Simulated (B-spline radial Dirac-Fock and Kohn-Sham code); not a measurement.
Calculated with a radial B-spline solver, using relativistic Hartree-Fock (Dirac-Fock) wave functions, averaged over the configuration.

**Question.** This computed X-ray form factor belongs to an atom or ion in its tabulated ground configuration. Which?

```csv
sin θ/λ (Å⁻¹),f₀
0.05,54.913
0.2,53.634
0.4,49.833
0.45,48.587
0.8,38.237
1.1,29.620
3.5,9.293
4,7.649
6,4.701
```

**Answer.** Rn³¹⁺, with 55 electrons in [Kr] 4d10 4f9. f₀ tends to the number of electrons as s goes to zero, which the first rows give only roughly, and the rate of fall reflects the nuclear charge, 86.

**Question.** This computed X-ray form factor belongs to an atom or ion in its tabulated ground configuration. Which?

```
sin θ/λ (Å⁻¹)      f₀
         0.05  85.489
          0.4  64.591
          0.5  58.116
          0.8  43.856
          1.2  32.306
          1.4  28.057
            2  18.966
          2.5  15.050
            5   6.948
```

**Answer.** Cm¹⁰⁺, with 86 electrons in [Xe] 4f14 5d10 5f4 6s2 6p2. f₀ tends to the number of electrons as s goes to zero, which the first rows give only roughly, and the rate of fall reflects the nuclear charge, 96.
